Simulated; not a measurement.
Reactions of C2H7FGaNS (`C[N](C)[Ga]([F])[SH]`).

Isolated molecules relaxed with PBE0-D4/def2-TZVP; ΔE leaves out vibrations. CBS: MP2 limit from def2 TZ/QZ plus the TZ coupled-cluster correction, frozen cores. This one scheme is used for every species, atoms too. DFT in def2-TZVPP. B3LYP here is the variant with VWN-RPA as its local correlation; programs differ in this. No spin–orbit coupling; open shells (•) take unrestricted orbitals. Spin–orbit coupling would lower the free atoms: a little for C, F, S; clearly for Ga. def2 core potentials past Kr. Bonds to Br, Ga, Nb, Se are less sure, by a few kJ/mol each and by 10 to 20 or more in all where they break to atoms, as the def2 sets lack core-valence functions. Scalar relativity is left out up to krypton. One conformer a species, not always the lowest.

```json
{"reaction": "`C[N](C)[Ga]([F])[SH]` + HBr → `C[N](C)[Ga]([F])[Br]` + H₂S", "CCSD(T)/CBS(def2) (kcal/mol)": "-8.9"}
{"reaction": "`C[N](C)[Ga]([F])[SH]` + CH₃OH → `C[O][Ga]([F])[SH]` + `CNC`", "CCSD(T)/CBS(def2) (kcal/mol)": "?"}
{"reaction": "`C[N](C)[Ga]([F])[SH]` + NH₃ → `C[N](C)[Ga]([NH2])[SH]` + H–F", "CCSD(T)/CBS(def2) (kcal/mol)": "12.2"}
{"reaction": "`C[N](C)[Ga]([F])[SH]` + `[NH]=[Nb]([OH])([OH])[OH]` → `C[N](C)[Ga]([OH])[SH]` + `[NH]=[Nb]([OH])([OH])[F]`", "CCSD(T)/CBS(def2) (kcal/mol)": "-8.2"}
{"reaction": "`C[N](C)[Ga]([F])[SH]` + NH₃ → `[NH2][Ga]([F])[SH]` + `CNC`", "CCSD(T)/CBS(def2) (kcal/mol)": "1.2"}
{"reaction": "`C[N](C)[Ga]([F])[SH]` + `NBN` → `[NH2][Ga]([F])[SH]` + `CN(C)BN`", "CCSD(T)/CBS(def2) (kcal/mol)": "?"}
{"reaction": "`C[N](C)[Ga]([F])[SH]` + H₂Se → `[F][Ga]([SH])[SeH]` + `CNC`", "CCSD(T)/CBS(def2) (kcal/mol)": "-14.1"}
{"reaction": "`C[N](C)[Ga]([F])[SH]` + HCl → `[F][Ga]([SH])[Cl]` + `CNC`", "CCSD(T)/CBS(def2) (kcal/mol)": "?"}
{"reaction": "`C[N](C)[Ga]([F])[SH]` → 2 C• + F• + Ga• + 7 H• + N• + S•", "CCSD(T)/CBS(def2) (kcal/mol)": "1109.9"}
{"reaction": "`C[N](C)[Ga]([F])[SH]` + H–F → `[F][Ga]([F])[SH]` + `CNC`", "CCSD(T)/CBS(def2) (kcal/mol)": "-6.1"}
```

(1) Fill in the missing values. (An estimate is asked.)

Largest T1 diagnostic: 0.021, for `[NH]=[Nb]([OH])([OH])[OH]`.

Answers

(1) Computed: `C[N](C)[Ga]([F])[SH]` + CH₃OH → `C[O][Ga]([F])[SH]` + `CNC`: -1.6 kcal/mol; `C[N](C)[Ga]([F])[SH]` + `NBN` → `[NH2][Ga]([F])[SH]` + `CN(C)BN`: -1.5 kcal/mol; `C[N](C)[Ga]([F])[SH]` + HCl → `[F][Ga]([SH])[Cl]` + `CNC`: -15.4 kcal/mol.

Wall times of runs on species here (2 to 15 atoms): PBE0-D4/def2-TZVPP single point (21 runs), 0.15 to 11 s each on 2 to 4 threads, plus one NVIDIA H100 GPU for 4 of the runs; CCSD(T)/def2-TZVPP single point (21 runs), 0.25 s to 3.6 min each on 2 to 4 threads, plus one NVIDIA H100 GPU for 8 of the runs; PBE0-D4/def2-TZVP relaxation (21 runs), 0.6 to 63 s each on 2 to 4 threads, plus one NVIDIA H100 GPU for 6 of the runs; PBE0-D4/def2-TZVP vibrational analysis (17 runs), 1.2 s to 3 min each on 2 to 4 threads, plus one NVIDIA H100 GPU for 3 of the runs. They ran on AMD EPYC 7R13 or Intel Xeon 6975P-C (where recorded). Some hosts and some GPUs were shared with other jobs. The program was a development build.
